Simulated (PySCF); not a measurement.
Input for PySCF:
```python
from pyscf import gto, scf, dft

mol = gto.M(
    atom='''
F    -1.22363536   -0.84799539    0.05148653
As   -0.02211217    0.42725140   -0.01934179
F     1.30471333   -0.71859307    0.01943336
''',
    basis='3-21g',
    spin=1,
    verbose=4,
)

mf = dft.UKS(mol)
mf.xc = 'pw6b95'
mf.kernel()
mf.analyze()
```

Question: What does this run give for the total energy, nuclear repulsion energy, HOMO energy, dipole moment, <S^2>?

Answer: 
* **total energy**: -2424.9633 Eh
* **nuclear repulsion energy**: 196.1841 Eh
* **HOMO energy**: -5.99 eV
* **dipole moment**: 2.46 D
* **<S^2>**: 0.751

These values belong to the state on which the SCF converged, which isn't shown to be the lowest.
